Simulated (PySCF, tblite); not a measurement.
Computed geometry: GFN2-xTB, gas phase. One conformer each, none proved a minimum here. Atom numbers follow the mapped SMILES.

**Question.** Order the C–N distances, shortest first.
A. N5–C9 in `[CH:1]#[C:2]/[CH:3]=[CH:4]/[n:5]1[cH:6][cH:7][cH:8][cH:9]1` with C3–C4–N5–C6 180°
B. N1–C2 in `[N:1]#[C:2][SiH2:3][SiH2:4][SiH3:5]` with C2–Si3–Si4–Si5 -55°
C. N6–C7 in `[CH2:1]=[CH:2][SiH2:3][CH2:4][SiH2:5][NH:6][CH3:7]` with C1–C2–Si3–C4 111°, C2–Si3–C4–Si5 -59°, Si3–C4–Si5–N6 -174°, C4–Si5–N6–C7 -179°
D. N1–C2 in `[NH2:1][C:2]1=[CH:3][CH:4]=[C:5]2[CH:6]=[CH:7][CH:8]=[C:9]12`

**Answer.** B (1.146 Å), D (1.342 Å), A (1.369 Å), C (1.441 Å).

- 1.146 Å: drawn triple, cyano nitrogen to cyano carbon
- 1.342 Å: drawn single in a drawing that doesn't fit all lengths, enamine nitrogen to vinylic carbon bearing nitrogen
- 1.369 Å: aromatic, pyrrole-type nitrogen to aromatic CH next to a ring nitrogen, in a 5-membered ring
- 1.441 Å: drawn single, silicon-bound nitrogen to N-methyl carbon

**Question.** Order the C–Si distances, shortest first.
A. C4–Si5 in `[CH2:1]=[CH:2][SiH2:3][CH2:4][SiH2:5][NH:6][CH3:7]` with C1–C2–Si3–C4 111°, C2–Si3–C4–Si5 -59°, Si3–C4–Si5–N6 -174°, C4–Si5–N6–C7 -179°
B. C2–Si3 in `[N:1]#[C:2][SiH2:3][SiH2:4][SiH3:5]` with C2–Si3–Si4–Si5 -55°
C. C4–Si5 in `[CH3:1][CH2:2][CH2:3][C@@H:4]([SiH3:5])[C:6](=[C:7]=[O:8])[CH:9]=[O:10]` with C1–C2–C3–C4 180°, C2–C3–C4–Si5 173°, C3–C4–C6–C7 -27°, C4–C6–C9–O10 0°

**Answer.** B (1.867 Å), A (1.894 Å), C (1.919 Å).

- 1.867 Å: drawn single, cyano carbon to SiH2 silicon
- 1.894 Å: drawn single, sp3 carbon bound to silicon to SiH2 silicon
- 1.919 Å: drawn single, sp3 carbon bound to silicon to SiH3 silicon

**Question.** Order the C–C distances, shortest first.
A. C1–C2 in `[CH2:1]=[CH:2][SiH2:3][CH2:4][SiH2:5][NH:6][CH3:7]` with C1–C2–Si3–C4 111°, C2–Si3–C4–Si5 -59°, Si3–C4–Si5–N6 -174°, C4–Si5–N6–C7 -179°
B. C6–C7 in `[NH2:1][C:2]1=[CH:3][CH:4]=[C:5]2[CH:6]=[CH:7][CH:8]=[C:9]12`
C. C1–C2 in `[CH2:1]=[C:2]=[C:3]=[CH:4][n:5]1[cH:6][cH:7][cH:8][cH:9]1` with C3–C4–N5–C6 180°
D. C6–C7 in `[CH:1]#[C:2]/[CH:3]=[CH:4]/[n:5]1[cH:6][cH:7][cH:8][cH:9]1` with C3–C4–N5–C6 180°
E. C1–C2 in `[CH3:1][CH2:2][CH2:3][C@@H:4]([SiH3:5])[C:6](=[C:7]=[O:8])[CH:9]=[O:10]` with C1–C2–C3–C4 180°, C2–C3–C4–Si5 173°, C3–C4–C6–C7 -27°, C4–C6–C9–O10 0°

**Answer.** C (1.309 Å), A (1.323 Å), D (1.363 Å), B (1.441 Å), E (1.524 Å).

- 1.309 Å: drawn double, outer carbon of cumulated double bonds to central carbon of cumulated double bonds
- 1.323 Å: drawn double, terminal =CH2 carbon to alkene CH carbon
- 1.363 Å: aromatic, aromatic CH next to a ring nitrogen to aromatic CH carbon, in a 5-membered ring
- 1.441 Å: drawn double in a drawing that doesn't fit all lengths, both ends alkene CH carbon, in a 5-membered ring
- 1.524 Å: drawn single, methyl carbon to chain CH2 carbon
